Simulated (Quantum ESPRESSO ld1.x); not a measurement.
Values are calculated unless marked as measured or tabulated.
Np43+, configuration [Kr] 4d10 4f4 (the NIST ground configuration). Level of theory: Dirac Kohn-Sham, LDA (Slater exchange, Perdew-Zunger correlation), spin-unpolarised, spherical densities, point nucleus; open shells are shared between the two j in proportion to 2j + 1 (ld1.x of Quantum ESPRESSO 7.5).

Spin-orbit splittings of the eigenvalues, e(l+1/2) - e(l-1/2), with zeta = 2 splitting/(2l+1) and mean radii in bohr:

| shell | occ. | splitting (eV) | zeta (eV) | <r> j=l-1/2 | <r> j=l+1/2 |
|---|---|---|---|---|---|
| 2p | 6 | 4039 | 2693 | 0.04494 | 0.05531 |
| 3p | 6 | 943.7 | 629.1 | 0.1353 | 0.1535 |
| 3d | 10 | 190.7 | 76.28 | 0.1323 | 0.1376 |
| 4p | 6 | 282.2 | 188.1 | 0.2968 | 0.3270 |
| 4d | 10 | 55.35 | 22.14 | 0.3166 | 0.3249 |
| 4f | 4 | 16.42 | 4.691 | 0.2980 | 0.3017 |
| 5p | 0 | 110.4 | 73.58 | 0.5423 | 0.5826 |

Run time: the calculation behind this took 1.4 s on one thread (processor not recorded).
